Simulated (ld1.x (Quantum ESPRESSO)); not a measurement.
promethium (Pm): TM semilocal pseudisation with PBE, scalar-relativistic reference atom.

The input file (ld1.x (Quantum ESPRESSO) 7.5):

```
&input
   title='Pm', zed=61., rel=1, dft='PBE', iswitch=3,
   config='[Xe] 4f5 5d0 6s1.5 6p0',
   nld=4, rlderiv=4.30, eminld=-5.0, emaxld=5.0, deld=0.02
 /
 &inputp
   pseudotype=1, tm=.true., lloc=1,
   nlcc=.true., new_core_ps=.true.,
   file_pseudopw='Pm.pp', file_wfcaegen='ae.wfc', file_wfcncgen='nc.wfc'
 /
4
5S  1  0   2.00   0.00  1.70  1.70  0.0
5D  3  2   0.00   0.00  3.95  3.95  0.0
4F  4  3   5.00   0.00  1.45  1.45  0.0
5P  2  1   6.00   0.00  2.40  2.40  0.0
 &test
   configts(1)='4f5 5s2 5p6 5d0 6s1.5 6p0'
 /
```

Command:

```bash
ld1.x < Pm.in > Pm.out
```

Output (shortened: banner, matrices, multipoles, cross overlaps and the repeated all-electron block are left out):

```
Program LD1 v.7.5
     --------------------------- All-electron run ----------------------------

     Pm
     scalar relativistic calculation

     atomic number is 61.00
     dft =PBE   lsd =0 sic =0 latt =0  beta=0.20 tr2=1.0E-14
     Exchange-correlation= PBE
                           (   1   4   3   4   0   0   0)
     mesh =1259 r(mesh) = 100.89962 a.u. xmin = -7.00 dx = 0.01250
     1 Ry =  13.60569312 eV, c = 137.03599908

     n l     nl                  e(Ry)          e(Ha)          e(eV)
     1 0     1S 1( 2.00)     -3309.4514     -1654.7257    -45027.3796
     2 0     2S 1( 2.00)      -538.2476      -269.1238     -7323.2320
     2 1     2P 1( 6.00)      -480.6653      -240.3326     -6539.7844
     3 0     3S 1( 2.00)      -117.5366       -58.7683     -1599.1668
     3 1     3P 1( 6.00)       -99.4587       -49.7294     -1353.2050
     4 0     4S 1( 2.00)       -23.5370       -11.7685      -320.2373
     4 1     4P 1( 6.00)       -17.6061        -8.8030      -239.5428
     3 2     3D 1(10.00)       -74.6933       -37.3466     -1016.2540
     5 0     5S 1( 2.00)        -3.2898        -1.6449       -44.7597
     5 1     5P 1( 6.00)        -1.8783        -0.9392       -25.5558
     4 2     4D 1(10.00)        -9.2320        -4.6160      -125.6074
     4 3     4F 1( 5.00)        -0.3681        -0.1840        -5.0081
     5 2     5D 1( 0.00)        -0.3241        -0.1620        -4.4091
     6 0     6S 1( 1.50)        -0.4300        -0.2150        -5.8503
     6 1     6P 1( 0.00)        -0.2327        -0.1163        -3.1656

     final scf error:  1.9E-15 reached in  32 iterations

     Etot =  -20040.967306 Ry,  -10020.483653 Ha, -272671.251052 eV

     Ekin =   21377.155360 Ry,   10688.577680 Ha,  290851.015664 eV
     Encl =  -48718.607645 Ry,  -24359.303822 Ha, -662850.424996 eV
     Eh   =    7757.609446 Ry,    3878.804723 Ha,  105547.653491 eV
     Exc  =    -457.124467 Ry,    -228.562233 Ha,   -6219.495211 eV

     normalization and overlap integrals

     s(1S/1S) =  1.000000  <r> =   0.0232  <r2> =    0.0007  r(max) =   0.0148
     s(2S/2S) =  1.000000  <r> =   0.0990  <r2> =    0.0116  r(max) =   0.0843
     s(2P/2P) =  1.000000  <r> =   0.0871  <r2> =    0.0093  r(max) =   0.0673
     s(3S/3S) =  1.000000  <r> =   0.2605  <r2> =    0.0775  r(max) =   0.2379
     s(3P/3P) =  1.000000  <r> =   0.2588  <r2> =    0.0776  r(max) =   0.2350
     s(4S/4S) =  1.000000  <r> =   0.5929  <r2> =    0.3966  r(max) =   0.5497
     s(4P/4P) =  1.000000  <r> =   0.6278  <r2> =    0.4482  r(max) =   0.5779
     s(3D/3D) =  1.000000  <r> =   0.2362  <r2> =    0.0657  r(max) =   0.1924
     s(5S/5S) =  1.000000  <r> =   1.4404  <r2> =    2.3347  r(max) =   1.2861
     s(5P/5P) =  1.000000  <r> =   1.6921  <r2> =    3.2558  r(max) =   1.4574
     s(4D/4D) =  1.000000  <r> =   0.6883  <r2> =    0.5499  r(max) =   0.6000
     s(4F/4F) =  1.000000  <r> =   1.0604  <r2> =    1.5800  r(max) =   0.6387
     s(5D/5D) =  1.000000  <r> =   3.0428  <r2> =   11.2716  r(max) =   2.1741
     s(6S/6S) =  1.000000  <r> =   4.1522  <r2> =   19.4488  r(max) =   3.6296
     s(6P/6P) =  1.000000  <r> =   5.4526  <r2> =   33.6319  r(max) =   4.6605

     ------------------------ End of All-electron run ------------------------

     --------------------- Generating NC pseudopotential ---------------------

      Generating local pot.: lloc=1, matching radius rcloc =   2.4000

      Computing core charge for nlcc:

       r > 0.95 : true rho core
      Core charge pseudized with two Bessel functions
      Integrated core pseudo-charge :  25.54

      Wfc   5S  rcut= 1.715  Using Troullier-Martins method

      Wfc   5D  rcut= 3.912  Using Troullier-Martins method

      Wfc   4F  rcut= 1.439  Using Troullier-Martins method

     ------------------- End of pseudopotential generation -------------------

     Computing logarithmic derivative in   4.29691

       Warning: n=3, l=1 expected 1 nodes, found 0
       Setting wfc to zero for this iteration
       (This warning will only be printed once per wavefunction)

     Computing logarithmic derivative in   4.29691
     Computing the partial wave expansion
     R is outside the sphere for l=    0 j= 0.00
       no projector for channel:   1
     R is outside the sphere for l=    2 j= 0.00
     R is outside the sphere for l=    3 j= 0.00

     ---------------------- Testing the pseudopotential ----------------------

     Pm
     scalar relativistic calculation

     atomic number is 61.00   valence charge is 15.00
     dft =PBE   lsd =0 sic =0 latt =0  beta=0.20 tr2=1.0E-14
     mesh =1259 r(mesh) = 100.89962 xmin = -7.00 dx = 0.01250

     n l     nl             e AE (Ry)        e PS (Ry)    De AE-PS (Ry)
     4 3     4F   1( 5.00)       -0.36809       -0.36808       -0.00001
     1 0     5S   1( 2.00)       -3.28977       -3.28979        0.00001
     2 1     5P   1( 6.00)       -1.87832       -1.87832        0.00000
     3 2     5D   1( 0.00)       -0.32406       -0.32406        0.00000
     2 0     6S   1( 1.50)       -0.42999       -0.43826        0.00828  !
     3 1     6P   1( 0.00)       -0.23267       -0.23267        0.00000

     eps = 5.5E-15  iter = 20

     Etot =  -20040.967306 Ry,  -10020.483653 Ha, -272671.251052 eV
     Etotps =  -215.356478 Ry,    -107.678239 Ha,   -2930.074148 eV

     Ekin =     124.849432 Ry,      62.424716 Ha,    1698.663061 eV
     Encl =    -269.770978 Ry,    -134.885489 Ha,   -3670.421141 eV
     Ehrt =     119.235230 Ry,      59.617615 Ha,    1622.277949 eV
     Ecxc =    -102.396513 Ry,     -51.198256 Ha,   -1393.175531 eV
     (Ecc =     -78.652395 Ry,     -39.326197 Ha,   -1070.120346 eV)
     Epseu=     -87.273649 Ry,     -43.636825 Ha,   -1187.418488 eV

     ---------------------- End of pseudopotential test ----------------------
```

ld1.x takes every shell without a wave as core, so the model core holds the 6s electrons as well and exchange and correlation see them twice. This cancels in the reference configuration, but the file is broken for other ones, and its errors say nothing about a proper core correction.

Generation and configuration tests took about 4.1 s on one core of a shared server CPU.
